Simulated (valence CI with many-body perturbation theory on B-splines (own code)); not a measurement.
## Forbidden lines of Bk26+

Level of theory: configuration interaction combined with many-body perturbation theory (CI+MBPT): three valence electrons over a frozen Dirac-Fock core [Xe] 4f14, a basis of 9 s, 9 p, 10 d, 8 f, 5 g, 3 h, 1 i functions for each j, with the one-electron correlation potential Σ1, the two-electron term Σ2, the three-electron term Σ3, Breit, model QED; selected CI, second order for the rest (own B-spline code, finite nucleus).

The last digits are not significant, and no measured levels were compared; by estimate large intervals hold to a few tenths of a per cent, small ones and those within an open d or f shell to about a per cent. Only levels of the ground parity were solved; by the run's estimate the other parity begins above the list, which can be wrong where configurations are misplaced.

Lines 1 to 50 of 56 in falling wavelength, among levels below 53.583 eV, chosen from the decays that carry over 1 % of a level's rate. Wavelengths and rates use the calculated energies. Electric multipoles are in the length gauge, E1 and E2 with the static RPA response of the core. S is in atomic units (e²a₀⁴ for E2 and M2, e²a₀⁶ for E3), for M1 in squared Bohr magnetons. Weak lines are less certain than strong ones. Lines between different terms over intervals too small for the method are left out, as are lines whose strength nearly cancels. The highest levels of a list are the least certain.

Levels are named by their leading jj configuration (3d3/2^4 stands for four electrons in 3d with j = 3/2), which in mixed levels can hold well under half, so a name can repeat and another be missing. Letters in brackets count levels of one name in rising energy.

```tsv
λ vac (Å)	Upper	Lower	Type	A (s⁻¹)	S (a.u.)
4893	(5d3/2^2 5d5/2) J=7/2	(5d3/2^2 5d5/2) J=5/2 [a]	M1	1.09e+02	3.77e+00
4672	(5d3/2^2 5d5/2) J=9/2	(5d3/2^2 5d5/2) J=5/2 [a]	E2	1.02e-04	2.02e-03
2252	(5d3/2 5d5/2^2) J=7/2 [b]	(5d3/2 5d5/2^2) J=7/2 [a]	M1	1.99e+02	6.73e-01
2248	(5d3/2^2 5d5/2) J=5/2 [b]	(5d3/2^2 5d5/2) J=7/2	M1	8.83e+01	2.23e-01
1863	(5d3/2^2 5d5/2) J=5/2 [b]	(5d3/2^2 5d5/2) J=3/2	M1	4.60e+02	6.61e-01
1716	(5d3/2 5d5/2^2) J=3/2 [b]	(5d3/2 5d5/2^2) J=1/2	M1	3.72e+02	2.78e-01
1566	(5d3/2 5d5/2^2) J=3/2 [b]	(5d3/2 5d5/2^2) J=3/2 [a]	M1	6.01e+02	3.42e-01
1540	(5d3/2^2 5d5/2) J=5/2 [b]	(5d3/2^2 5d5/2) J=5/2 [a]	M1	1.40e+02	1.14e-01
1268	(5d5/2^3) J=3/2	(5d3/2 5d5/2^2) J=3/2 [b]	M1	1.58e+03	4.77e-01
1263	(5d3/2 5d5/2^2) J=3/2 [a]	(5d3/2^2 5d5/2) J=5/2 [b]	M1	1.22e+03	3.65e-01
1145	(5d3/2 5d5/2^2) J=5/2 [a]	(5d3/2^2 5d5/2) J=5/2 [b]	M1	6.84e+03	2.29e+00
1006	(5d5/2^3) J=5/2	(5d3/2 5d5/2^2) J=3/2 [b]	M1	4.10e+03	9.28e-01
960.2	(5d3/2 5d5/2^2) J=5/2 [b]	(5d3/2^2 5d5/2) J=5/2 [b]	M1	8.81e+03	1.74e+00
943.8	(5d3/2 5d5/2^2) J=7/2 [b]	(5d3/2^2 5d5/2) J=5/2 [b]	M1	2.35e+03	5.87e-01
943.1	(5d3/2 5d5/2^2) J=7/2 [a]	(5d3/2^2 5d5/2) J=7/2	M1	1.05e+04	2.62e+00
935.5	(5d5/2^3) J=9/2	(5d3/2 5d5/2^2) J=11/2	M1	2.31e+03	7.01e-01
923.9	(5d3/2^2 5d5/2) J=5/2 [a]	(5d3/2^3) J=3/2	M1	3.06e+04	5.36e+00
872.0	(5d3/2 5d5/2^2) J=9/2	(5d3/2^2 5d5/2) J=9/2	M1	2.07e+04	5.08e+00
864.7	(5d3/2 5d5/2^2) J=9/2	(5d3/2^2 5d5/2) J=7/2	M1	1.23e+04	2.94e+00
849.3	(5d5/2^3) J=3/2	(5d3/2 5d5/2^2) J=5/2 [b]	M1	2.60e+03	2.36e-01
837.0	(5d3/2^2 5d5/2) J=3/2	(5d3/2^3) J=3/2	M1	2.42e+04	2.11e+00
817.0	(5d3/2 5d5/2^2) J=3/2 [a]	(5d3/2^2 5d5/2) J=1/2	M1	7.02e+03	5.68e-01
794.8	(5d5/2^3) J=9/2	(5d3/2 5d5/2^2) J=9/2	M1	2.70e+04	5.02e+00
790.7	(5d3/2 5d5/2^2) J=7/2 [a]	(5d3/2^2 5d5/2) J=5/2 [a]	M1	4.63e+04	6.79e+00
781.5	(5d3/2 5d5/2^2) J=1/2	(5d3/2^2 5d5/2) J=1/2	M1	4.11e+04	1.46e+00
777.2	(5d3/2^2 5d5/2) J=7/2	(5d3/2^3) J=3/2	E2	4.23e+01	8.56e-02
769.6	(5d3/2^2 5d5/2) J=1/2	(5d3/2^3) J=3/2	M1	9.11e+03	3.08e-01
769.6	(5d3/2^2 5d5/2) J=1/2	(5d3/2^3) J=3/2	E2	1.48e+02	7.11e-02
758.7	(5d3/2 5d5/2^2) J=5/2 [a]	(5d3/2^2 5d5/2) J=7/2	M1	1.30e+03	1.26e-01
752.7	(5d3/2 5d5/2^2) J=3/2 [a]	(5d3/2^2 5d5/2) J=3/2	M1	4.08e+04	2.58e+00
748.5	(5d3/2 5d5/2^2) J=11/2	(5d3/2^2 5d5/2) J=9/2	M1	1.35e+04	2.52e+00
743.1	(5d5/2^3) J=3/2	(5d3/2 5d5/2^2) J=5/2 [a]	M1	2.30e+04	1.40e+00
738.4	(5d5/2^3) J=9/2	(5d3/2 5d5/2^2) J=7/2 [a]	M1	3.84e+04	5.73e+00
732.9	(5d5/2^3) J=5/2	(5d3/2 5d5/2^2) J=7/2 [b]	M1	8.45e+03	7.40e-01
729.2	(5d5/2^3) J=3/2	(5d3/2 5d5/2^2) J=1/2	M1	1.71e+04	9.85e-01
723.3	(5d5/2^3) J=5/2	(5d3/2 5d5/2^2) J=5/2 [b]	M1	1.28e+04	1.08e+00
722.4	(5d3/2 5d5/2^2) J=1/2	(5d3/2^2 5d5/2) J=3/2	M1	2.48e+03	6.94e-02
709.2	(5d3/2 5d5/2^2) J=5/2 [a]	(5d3/2^2 5d5/2) J=3/2	M1	2.32e+04	1.84e+00
700.7	(5d5/2^3) J=3/2	(5d3/2 5d5/2^2) J=3/2 [a]	M1	2.70e+04	1.38e+00
699.2	(5d3/2 5d5/2^2) J=3/2 [b]	(5d3/2^2 5d5/2) J=5/2 [b]	M1	2.22e+04	1.13e+00
694.0	(5d3/2 5d5/2^2) J=3/2 [a]	(5d3/2^2 5d5/2) J=5/2 [a]	M1	1.81e+04	8.99e-01
672.8	(5d3/2 5d5/2^2) J=5/2 [b]	(5d3/2^2 5d5/2) J=7/2	M1	1.11e+04	7.49e-01
669.0	(5d3/2 5d5/2^2) J=7/2 [b]	(5d3/2^2 5d5/2) J=9/2	M1	6.12e+03	5.43e-01
664.7	(5d3/2 5d5/2^2) J=7/2 [b]	(5d3/2^2 5d5/2) J=7/2	M1	7.31e+03	6.37e-01
656.9	(5d3/2 5d5/2^2) J=5/2 [a]	(5d3/2^2 5d5/2) J=5/2 [a]	M1	3.50e+03	2.21e-01
644.8	(5d5/2^3) J=5/2	(5d3/2 5d5/2^2) J=5/2 [a]	M1	2.38e+04	1.42e+00
612.6	(5d5/2^3) J=5/2	(5d3/2 5d5/2^2) J=3/2 [a]	M1	2.56e+04	1.31e+00
591.5	(5d3/2 5d5/2^2) J=5/2 [b]	(5d3/2^2 5d5/2) J=5/2 [a]	M1	1.24e+03	5.69e-02
585.2	(5d3/2 5d5/2^2) J=7/2 [b]	(5d3/2^2 5d5/2) J=5/2 [a]	M1	1.19e+03	7.10e-02
577.5	(5d3/2^2 5d5/2) J=5/2 [b]	(5d3/2^3) J=3/2	M1	2.94e+03	1.26e-01
```

The calculation behind this took 82 s of wall time on one thread of Arm Neoverse V1. The host was shared, so the time is rough.
